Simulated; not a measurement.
Values are calculated unless marked as measured or tabulated.
Species: Fr12+. Configuration: [Xe] 4f13 5d8 (not the ground configuration). Code: a radial shooting solver on a logarithmic mesh with Libxc functionals. Model: scalar-relativistic Kohn-Sham, PBE, spin-polarised, spherical densities, finite nucleus; open shells are filled with parallel spins first (spin-orbit coupling, left out, can overturn this in heavy ions); Fermi nuclear charge, rms radius 5.6951 fm.

Normalised radial functions P(r) = r R(r), r in bohr:

r	5p down	5d up	5d down
0.0008699	0.0034	0.0000	0.0000
0.001308	0.0065	0.0000	0.0000
0.001967	0.0125	0.0001	0.0001
0.002958	0.0240	0.0004	0.0004
0.004449	0.0455	0.0010	0.0010
0.006637	0.0830	0.0030	0.0030
0.009981	0.1467	0.0085	0.0085
0.01501	0.2398	0.0236	0.0236
0.02257	0.3428	0.0613	0.0613
0.03394	0.3798	0.1442	0.1440
0.05104	0.2145	0.2889	0.2886
0.07676	-0.2063	0.4446	0.4442
0.1154	-0.5331	0.4078	0.4073
0.1736	-0.1231	-0.0505	-0.0507
0.261	0.6945	-0.6229	-0.6224
0.3894	0.3747	-0.4106	-0.4102
0.5856	-0.9656	0.6491	0.6487
0.8806	-1.2496	1.2158	1.2135
1.324	-0.4747	0.7054	0.7075
1.991	-0.0521	0.1411	0.1439
2.995	-0.0010	0.0065	0.0068

5p down: eigenvalue -333.84 eV, 3 radial nodes at r = 0.0642, 0.184, 0.439 bohr, <r> = 0.814 bohr, 90 % of the charge inside 1.15 bohr. 5d up: eigenvalue -243.21 eV, 2 radial nodes at r = 0.168, 0.464 bohr, <r> = 0.937 bohr, 90 % of the charge inside 1.35 bohr. 5d down: eigenvalue -240.82 eV, 2 radial nodes at r = 0.168, 0.464 bohr, <r> = 0.939 bohr, 90 % of the charge inside 1.35 bohr.

The calculation behind this took 0.37 s of wall time on one thread (processor not recorded).
